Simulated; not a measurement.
The lithium ion Li2+, configuration 1s1. All-electron calculation, Dirac Kohn-Sham, PBEsol, spin-unpolarised, spherical densities, point nucleus. Program: a radial shooting solver on a logarithmic mesh with Libxc functionals.

Normalised radial functions P(r) = r R(r) (large component), r in bohr:

r	1s1/2
0.02275	0.2164
0.02649	0.2492
0.03083	0.2863
0.0359	0.3282
0.04179	0.3753
0.04865	0.4280
0.05664	0.4864
0.06593	0.5506
0.07676	0.6204
0.09007	0.6994
0.1049	0.7787
0.1221	0.8608
0.1421	0.9436
0.1654	1.0243
0.1926	1.0994
0.2242	1.1645
0.261	1.2149
0.3039	1.2454
0.3538	1.2510
0.4118	1.2272
0.4794	1.1716
0.5582	1.0837
0.6498	0.9664
0.7564	0.8263
0.8806	0.6730
1.025	0.5183
1.193	0.3742
1.389	0.2505
1.617	0.1535
1.883	0.0849

1s1/2: eigenvalue -98.086 eV, 0 radial nodes, <r> = 0.517 bohr, 90 % of the charge inside 0.923 bohr.

Time and hardware: the calculation behind this took 0.04 s of wall time on one thread of Arm Neoverse N1. The host was shared with other jobs, which can slow a run.
